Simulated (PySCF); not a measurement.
**Correlation energy of Ac⁸³⁺ (actinium, charge +83)**

[He] 2s2 2p2, high-spin 3P determinant. Calculation: PySCF 2.14, in an even-tempered Gaussian basis (15 s from 70 bohr⁻², ratio 2.5; 11 p from 91 bohr⁻², ratio 2.5; 5 d from 330 bohr⁻², ratio 2.7; 4 f from 500 bohr⁻², ratio 2.7); scalar relativity by spin-free X2C-1e. Frozen: nothing; 6 electrons correlated; the 7 highest virtual orbitals of each spin left out.

```json
{"level": "CCSD", "correlation energy (mhartree)": "-273.65"}
{"level": "(T)", "correlation energy (mhartree)": "-0.03"}
{"level": "CCSD(T)", "correlation energy (mhartree)": "-273.68"}
```

Diagnostics: T1 = 2.5e-05, D1 = 0.0001, largest double amplitude 0.014.

Spin-orbit coupling is strong in this species (close to jj coupling), so the high-spin LS determinant is a model state, not a physical level.

Cost of the coupled-cluster step: about 30 core-seconds, for 6 correlated electrons.

Iterations:

```
CC2 = 0
CCSD nocc = (np.int64(4), np.int64(2)), nmo = (94, 94)
frozen orbitals [[94, 95, 96, 97, 98, 99, 100], [94, 95, 96, 97, 98, 99, 100]]
max_cycle = 100
direct = 0
conv_tol = 1e-08
conv_tol_normt = 1e-06
diis_space = 8
diis_start_cycle = 0
Init t2, MP2 energy = -0.268246577988628
Init E_corr(UCCSD) = -0.268246577988629
cycle = 1  E_corr(UCCSD) = -0.27321740867016  dE = -0.00497083068  norm(t1,t2) = 0.00122595
cycle = 2  E_corr(UCCSD) = -0.273610774166192  dE = -0.000393365496  norm(t1,t2) = 0.000128886
cycle = 3  E_corr(UCCSD) = -0.273654907105083  dE = -4.41329389e-05  norm(t1,t2) = 1.37059e-05
cycle = 4  E_corr(UCCSD) = -0.273654851903555  dE = 5.52015278e-08  norm(t1,t2) = 1.29912e-08
cycle = 5  E_corr(UCCSD) = -0.273654851859696  dE = 4.38589165e-11  norm(t1,t2) = 8.51087e-11
UCCSD converged
E(UCCSD) = -13077.37656768764  E_corr = -0.2736548518596957
UCCSD(T) correction = -2.75917021285497e-05
```

At this charge the one-electron X2C treatment keeps the bare 1/r₁₂, with no two-electron picture change or Breit term. That inflates the 1s pair energies well beyond their four-component values; and a scalar Hamiltonian misses the large spin-orbit splitting of the p shells, which matters for ns² → np² pairs.

Spin-orbit coupling is strong in this species, so the high-spin LS determinant is a model state.
